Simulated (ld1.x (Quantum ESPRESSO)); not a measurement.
# Pseudopotential generation for Yb: RRKJ, LDA (PZ), fully relativistic.

| Item | Value |
| --- | --- |
| Element | Yb (Z = 70) |
| Generator | ld1.x (Quantum ESPRESSO) 7.5 |
| Type | norm-conserving RRKJ (Kleinman–Bylander form) |
| Functional | LDA (PZ) |
| Relativity | fully relativistic |
| Frozen core | [Kr] 4d10 |
| Valence charge | 24 |
| Reference configuration | 4f14 5s2 5p6 5d0 6s1.5 6p0.5 |
| Partial waves | 5p (bound): rc 1.95 bohr; 5d (bound, empty): rc 2.30 bohr; 4f (bound): rc 0.55 bohr; 5s (bound): rc 1.10 bohr |
| Local potential | the s channel |
| Core correction | none |

Open shells are filled in proportion to 2j + 1 (rel_dist='average').

Occupied shells without a wave of their own: 6p, 6s. They enter only through the test configuration that unscreens the potential.

All-electron outer shells of the reference configuration (LDA (PZ), scalar-relativistic, ld1.x):

| shell | level (eV) | outermost node (bohr) | outermost maximum (bohr) |
| --- | --- | --- | --- |
| 4p | -338.42 | 0.26 | 0.48 |
| 4d | -178.60 | 0.24 | 0.49 |
| 5s | -55.95 | 0.58 | 1.07 |
| 5p | -28.42 | 0.62 | 1.24 |
| 6s | -4.58 | 1.46 | 3.16 |
| 4f | -4.06 | – | 0.49 |
| 6p | -1.54 | 1.81 | 4.60 |
| 5d | -1.41 | 0.70 | 2.07 |

Results:

* Largest excitation error: -316 meV (all-electron minus pseudo) for 4f13 5s2 5p6 5d0 6s0 6p0, out of 7 test configurations

A Bessel basis up to 400 Ry misses an occupied level by 0.43 Ry, so cutoffs and ghosts were not judged.

Generation and tests took about 3.9 s on one core of a shared server CPU.
